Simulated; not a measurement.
Fm96+, 4 electrons, occupied as [He] 2s2. Method: Dirac Kohn-Sham, PBE, spin-unpolarised, spherical densities, point nucleus; computed with a radial shooting solver on a logarithmic mesh with Libxc functionals.

Unscreened Slater integrals over Kohn-Sham orbitals (eV). Large and small components are both included.

F0(2s1/2,2s1/2): 521.29
F0(2s1/2,1s1/2): 777.10
G0(2s1/2,1s1/2): 113.02
F0(1s1/2,1s1/2): 2209.8

Cost: the run behind this took 0.02 s of wall time on one thread (processor not recorded).
